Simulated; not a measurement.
Species: Fm3.75+. Configuration: [Hg] 5f(up 5.5, down 5.5) 6p(up 2.75, down 2.5) (fractional occupations, a model configuration). All-electron calculation, scalar-relativistic Kohn-Sham, BLYP, spin-polarised, spherical densities, finite nucleus; Fermi nuclear charge, rms radius 5.89 fm (estimated from 0.836 A^(1/3) + 0.57 fm). Program: a radial shooting solver on a logarithmic mesh with Libxc functionals.

Radial electron density D(r) = 4 pi r^2 rho(r):

```
   r/bohr * D(r) (the largest magnitude, 201, reaches the edge; | marks zero)
 0.001201 |           *
 0.001387 |             *
 0.001614 |               *
 0.001865 |                  *
 0.002153 |                     *
 0.002487 |                       *
 0.002872 |                           *
 0.003343 |                              *
 0.003861 |                                 *
 0.004459 |                                   *
  0.00515 |                                      *
 0.005995 |                                       *
 0.006924 |                                        *
 0.007997 |                                        *
 0.009235 |                                       *
  0.01067 |                                     *
  0.01242 |                                   *
  0.01434 |                                  *
  0.01656 |                                   *
  0.01913 |                                     *
  0.02209 |                                        *
  0.02571 |                                              *
   0.0297 |                                                  *
   0.0343 |                                                      *
  0.03961 |                                                      *
  0.04574 |                                                   *
  0.05325 |                                               *
   0.0615 |                                           *
  0.07102 |                                           *
  0.08202 |                                               *
  0.09473 |                                                    *
   0.1103 |                                                     *
   0.1274 |                                                *
   0.1471 |                                         *
   0.1699 |                                   *
   0.1962 |                                  *
   0.2284 |                                      *
   0.2638 |                                       *
   0.3046 |                                   *
   0.3518 |                          *
   0.4063 |                  *
    0.473 |              *
   0.5462 |             *
   0.6308 |             *
   0.7285 |           *
   0.8481 |         *
   0.9795 |      *
    1.131 |    *
    1.306 |   *
    1.509 |  *
    1.756 | *
    2.028 |*
    2.343 *
    2.705 *
    3.124 *
    3.637 *
    4.201 *
    4.851 *
```

D(r) has 5 maxima, at r = 0.00715, 0.0375, 0.106, 0.255, 0.555 bohr, and minima at 0.0150, 0.0661, 0.184, 0.538 bohr, inside which lie 1.81, 10.72, 30.24, 64.23 electrons.

Time and hardware: the run behind this took 0.55 s of wall time on one thread (processor not recorded).
